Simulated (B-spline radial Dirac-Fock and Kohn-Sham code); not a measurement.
**Compton profile of Ac⁵⁹⁺**

System: the Ac⁵⁹⁺ ion in the configuration [Ar] 3d10 4s2.

The computed values come from a radial atomic solver: the impulse approximation on Dirac-Fock densities. pz is in atomic units of momentum; subshell profiles are per electron, for a selection of subshells; open shells are spread over both j values by their weights.

```
 pz   J total   J 2s1/2   J 2p1/2   J 3p1/2   J 4s1/2
2.6    0.8700    0.0273    0.0135    0.0346    0.0670
3.7    0.8116    0.0267    0.0135    0.0343    0.0456
5.3    0.7351    0.0255    0.0134    0.0333    0.0234
7.5    0.6560    0.0233    0.0134    0.0301    0.0142
 11    0.5307    0.0190    0.0131    0.0214    0.0123
 15    0.3767    0.0138    0.0125    0.0111   0.00466
 22    0.2017   0.00652    0.0106   0.00250   0.00161
 32   0.09076   0.00179   0.00709   0.00135  0.000826
 46   0.03575  0.000690   0.00332  0.000973  9.90e-05
 65   0.01400  0.000638   0.00110  0.000356  5.07e-05
 94  0.004966  0.000361  0.000242  7.64e-05  3.28e-05
```

Problem. What is the peak value J(0), and which subshell contributes most to it?

Solution. J(0) = 0.9498. The 4s1/2 subshell gives the largest part, 21 %.

Mean momentum ⟨p⟩ by subshell (a.u.): 1s1/2 105, 2s1/2 37.3, 2p1/2 48.5, 2p3/2 39.9, 3s1/2 19.1, 3p1/2 22.6, 3p3/2 20.2, 3d3/2 24.1, 3d5/2 23.3, 4s1/2 12.0.
